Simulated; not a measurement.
`C[O][Al]([SH])[Br]` + `CB([SiH3])Cl` → `[CH3][Al]([SH])[Br]` + `COB([SiH3])Cl`  (redistribution)

Program: an electronic-structure code. Geometries: PBE0-D4/def2-TZVP. ΔE: electronic, gas phase. CCSD(T)/CBS adds triple-zeta CCSD(T) − MP2 to the extrapolated MP2 energy (def2 sets, frozen cores). Functionals use def2-TZVPP. B3LYP here is the variant with VWN-RPA as its local correlation; programs differ in this. For Br outer-core shells are correlated without core-valence functions, which leaves a few kJ/mol of doubt a bond. Scalar relativity is left out up to krypton. One conformer a species, not always the lowest.

| level | ΔE (kJ/mol) | difference from CCSD(T)/CBS |
| --- | --- | --- |
| r2SCAN-D4 | -13.4 | -0.7 |
| PBE0-D4 | -16.1 | -3.4 |
| ωB97X-V | -12.0 | 0.7 |
| ωB97M-V | -15.1 | -2.4 |
| B3LYP | -13.6 | -0.9 |
| HF/def2-TZVPP | -3.1 | 9.6 |
| CCSD(T)/def2-TZVPP | -12.8 | -0.1 |
| MP2/def2-QZVPP | -11.6 | 1.1 |
| SCS-MP2/def2-QZVPP | -9.6 | 3.1 |
| HF/CBS(def2) | -2.6 | 10.1 |
| CCSD(T)/CBS | -12.7 | 0 |

Largest T1 diagnostic among the species: 0.013.

In def2-TZVPP, CCSD(T) changes the Hartree–Fock value by −9.7 kJ/mol (the triples alone add −3.0 kJ/mol) and MP2 changes it by −8.7 kJ/mol. From PBE to PBE0 (25 % exact exchange), in def2-TZVPP and without D4, ΔE moves by +3.7 kJ/mol.

CCSD(T)/CBS has its own doubt, a few kJ/mol and more with outer-core shells, so smaller differences from it don't rank the levels.

Wall times of runs on species here (8 to 11 atoms): PBE0-D4/def2-TZVPP single point (4 runs), 1.6 to 6.5 s each; B97M-V/def2-TZVPP single point (3 runs), 3.3 to 13 s each; MP2/def2-QZVPP single point (4 runs), 10 to 53 s each; CCSD(T)/def2-TZVPP single point (4 runs), 26 s to 3 min each. They ran on 2 to 4 threads of Arm Neoverse V2 (where recorded). Some hosts were shared with other jobs. The program was a development build.
